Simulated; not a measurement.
Effect of the nuclear size on neutral berkelium, [Rn] 5f9 7s2. Method: Dirac Kohn-Sham, exchange-only LDA, spin-unpolarised, spherical densities, finite nucleus; open shells are shared between the two j in proportion to 2j + 1; Fermi nuclear charge, rms radius 5.82 fm; computed with a radial shooting solver on a logarithmic mesh with Libxc functionals. The rms radius is varied about that value; shifts are against it.

[
 {"rms radius (fm)": "5.2221", "total energy shift (eV)": "-113", "density at nucleus (e/bohr^3)": "1.008e+07", "1s1/2 shift (meV)": "-43100", "2s1/2 shift (meV)": "-7670", "6s1/2 shift (meV)": "-25.0", "6p1/2 shift (meV)": "0.157", "7s1/2 shift (meV)": "-1.10", "5f7/2 shift (meV)": "3.44", "7p1/2 (empty) shift (meV)": "0.660"},
 {"rms radius (fm)": "5.478", "total energy shift (eV)": "-64.9", "density at nucleus (e/bohr^3)": "9.779e+06", "1s1/2 shift (meV)": "-24700", "2s1/2 shift (meV)": "-4400", "6s1/2 shift (meV)": "-14.3", "6p1/2 shift (meV)": "0.089", "7s1/2 shift (meV)": "-0.630", "5f7/2 shift (meV)": "1.97", "7p1/2 (empty) shift (meV)": "0.378"},
 {"rms radius (fm)": "5.8153", "total energy shift (eV)": "0", "density at nucleus (e/bohr^3)": "9.411e+06", "1s1/2 shift (meV)": "0.000", "2s1/2 shift (meV)": "0.000", "6s1/2 shift (meV)": "0.000", "6p1/2 shift (meV)": "0.000", "7s1/2 shift (meV)": "0.000", "5f7/2 shift (meV)": "0.000", "7p1/2 (empty) shift (meV)": "0.000"},
 {"rms radius (fm)": "6.2805", "total energy shift (eV)": "91.8", "density at nucleus (e/bohr^3)": "8.957e+06", "1s1/2 shift (meV)": "35000", "2s1/2 shift (meV)": "6220", "6s1/2 shift (meV)": "20.2", "6p1/2 shift (meV)": "-0.119", "7s1/2 shift (meV)": "0.890", "5f7/2 shift (meV)": "-2.79", "7p1/2 (empty) shift (meV)": "-0.535"},
 {"rms radius (fm)": "6.8621", "total energy shift (eV)": "210", "density at nucleus (e/bohr^3)": "8.46e+06", "1s1/2 shift (meV)": "80000", "2s1/2 shift (meV)": "14200", "6s1/2 shift (meV)": "46.2", "6p1/2 shift (meV)": "-0.263", "7s1/2 shift (meV)": "2.04", "5f7/2 shift (meV)": "-6.38", "7p1/2 (empty) shift (meV)": "-1.22"}
]

Slopes of the eigenvalues against <r^2> in GHz/fm^2, as finite differences over the two radii next to the reference (eigenvalue slopes, not the field-shift constants of lines): 1s1/2 1530000, 2s1/2 272000, 6s1/2 885, 6p1/2 -5.33, 7s1/2 39.0, 5f7/2 -122, 7p1/2 (empty) -23.4.

Cost: 5 timed runs behind this took 0.16 to 0.17 s of wall time each (median 0.17 s), on one thread (processor not recorded).
